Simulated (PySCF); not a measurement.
Screening by computed properties: pick the candidate that meets the target.

Species are written as SMILES; each is one conformer at its optimised geometry, gas phase, non-relativistic unless stated. Electronic properties by PySCF.

The conformers computed, where there is a choice (atom-mapped SMILES and torsion angles):
- `[SiH3:1][S:2][c:3]1[cH:4][cH:5][c:6]2[s:7][cH:8][cH:9][c:10]2[cH:11]1`: Si1–S2–C3–C4 88°
- `[CH3:1][NH:2][c:3]1[cH:4][cH:5][cH:6][cH:7][n:8]1`: C1–N2–C3–C4 14°
- `[CH3:1][CH2:2][O:3][Si@H:4]1[CH:5]=[CH:6][CH:7]=[C:8]1[F:9]`: C1–C2–O3–Si4 -176°, C2–O3–Si4–C5 -173°
- `[CH2:1]=[CH:2][Si@H:3]([CH2:4][SiH3:5])[C:6]([F:7])([F:8])[F:9]`: C1–C2–Si3–C4 -29°, C2–Si3–C4–Si5 -171°, C2–Si3–C6–F7 -41°
- `[CH2:1]=[N:2][C:3]([C:4]#[N:5])=[C:6]([CH3:7])[CH3:8]`: C1–N2–C3–C4 3°
- `[CH3:1][C:2]([CH3:3])([CH2:4][NH2:5])[SiH2:6][SH:7]`: C1–C2–C4–N5 -173°, C1–C2–Si6–S7 165°, H–N5–C4–C2 -62°, H–N5–C4–C2 178°, H–S7–Si6–C2 -173°
- `[CH3:1]/[N:2]=[CH:3]/[SiH:4]([O:5][CH3:6])[O:7][CH3:8]`: N2–C3–Si4–O5 50°, C3–Si4–O5–C6 -54°, C3–Si4–O7–C8 -177°

Problem. Wanted: HOMO energy above -7 eV (PBE0/pcSseg-1) and dipole moment below 1.5 D (PBE0/pcSseg-1), at GFN2-xTB geometries. Which candidate meets both?
A. `CNc1ccccn1`
B. `[SiH3]SC1=CC=C2SC=CC2=C1`
C. `CCO[Si@H]1C=CC=C1F`
D. `C=C[Si@H](C[SiH3])C(F)(F)F`

Solution. C. Computed values:
| species | HOMO energy | dipole moment |
| --- | --- | --- |
| C=C[Si@H](C[SiH3])C(F)(F)F | -8.33 eV | 3.21 D |
| [SiH3]SC1=CC=C2SC=CC2=C1 | -6.60 eV | 1.82 D |
| CCO[Si@H]1C=CC=C1F | -6.47 eV | 1.13 D |
| CNc1ccccn1 | -5.96 eV | 2.04 D |

Problem. Wanted: HOMO–LUMO gap below 5.2 eV (PBE0/pcSseg-1) and smallest rotational constant below 1.1 GHz (GFN2-xTB), at GFN2-xTB geometries. Which candidate meets both?
A. `CC(C)=C(N=C)C#N`
B. `C/N=C/[SiH](OC)OC`
C. `C1=CC=C([Si@H]1OCC)F`
D. `CC(C)(CN)[SiH2]S`
E. `[SiH3]Sc1ccc2sccc2c1`

Solution. C. Computed values:
| species | HOMO–LUMO gap | smallest rotational constant |
| --- | --- | --- |
| C1=CC=C([Si@H]1OCC)F | 4.88 eV | 0.702 GHz |
| [SiH3]Sc1ccc2sccc2c1 | 5.54 eV | 0.349 GHz |
| CC(C)=C(N=C)C#N | 5.65 eV | 1.135 GHz |
| C/N=C/[SiH](OC)OC | 6.23 eV | 0.769 GHz |
| CC(C)(CN)[SiH2]S | 7.28 eV | 1.042 GHz |

Time and hardware: 7 timed runs behind this (PBE0/pcSseg-1 NMR shielding; inputs of 16 to 20 atoms) took 19 s to 2.2 min of wall time each (median 58 s), on one thread of various Arm Neoverse and Intel Xeon processors (where recorded). Some hosts were shared with other jobs.
